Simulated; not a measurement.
Basis sets compared for trans-W(py)2(CO)4 (C14H10N2O4W). Charge 0, multiplicity 1. Geometry r2SCAN-D4/def2-SVP. The program on 2 threads of AMD EPYC 7R13 on a shared host and a share (18 GiB) of an NVIDIA H100 80GB HBM3; times are rough, and most runs start from earlier orbitals.

Cartesian coordinates in Å:
```
W 0.000 0.000 -0.001
N -2.020 0.936 0.109
C -2.179 2.282 0.099
C -3.422 2.902 0.167
C -4.576 2.119 0.250
C -4.422 0.731 0.261
C -3.145 0.184 0.190
H -1.259 2.867 0.034
H -3.471 3.993 0.153
H -5.567 2.578 0.304
H -5.283 0.061 0.324
H -2.994 -0.898 0.196
N 2.020 -0.935 -0.110
C 2.589 -1.257 -1.297
C 3.846 -1.841 -1.406
C 4.576 -2.120 -0.248
C 3.998 -1.792 0.981
C 2.735 -1.209 1.009
H 1.995 -1.027 -2.185
H 4.240 -2.073 -2.398
H 5.567 -2.579 -0.301
H 4.515 -1.983 1.924
H 2.258 -0.943 1.954
C 1.094 1.724 -0.047
O 1.842 2.612 -0.080
C -0.604 -1.951 0.019
O -0.796 -3.096 0.021
C -0.350 0.125 -2.009
O -0.686 0.261 -3.112
C -0.141 0.102 2.034
O -0.362 0.225 3.167
```

In the def2 sets W takes a core potential; there is no spin–orbit coupling. Single mean-field runs in def2-TZVP are fitted with def2-universal-jkfit. The restricted singlet is unstable towards broken spin symmetry in Hartree–Fock (as tested in another run); at PBE-D4/def2-TZVP, PBE0-D4/def2-SVP, PBE0-D4/def2-TZVP this wasn't settled.

| level | functions | energy (Eh) | HOMO (eV) | LUMO (eV) | wall time |
| --- | --- | --- | --- | --- | --- |
| PBE-D4/def2-SVP | 362 | -1015.4312 | -4.28 | -2.23 | 2.7 s |
| PBE0-D4/def2-SVP | 362 | -1015.3615 | -4.99 | -1.42 | 2.9 s |

**Question.** Estimate the rows for PBE-D4/def2-TZVP, PBE0-D4/def2-TZVP (with forces).

**Answer.** 
| level | functions | energy (Eh) | HOMO (eV) | LUMO (eV) | wall time |
| --- | --- | --- | --- | --- | --- |
| PBE-D4/def2-TZVP | 720 | -1016.4998 | -4.39 | -2.36 | 3.5 s |
| PBE0-D4/def2-TZVP (with forces) | 720 | -1016.4273 | -5.05 | -1.52 | 4.8 s |
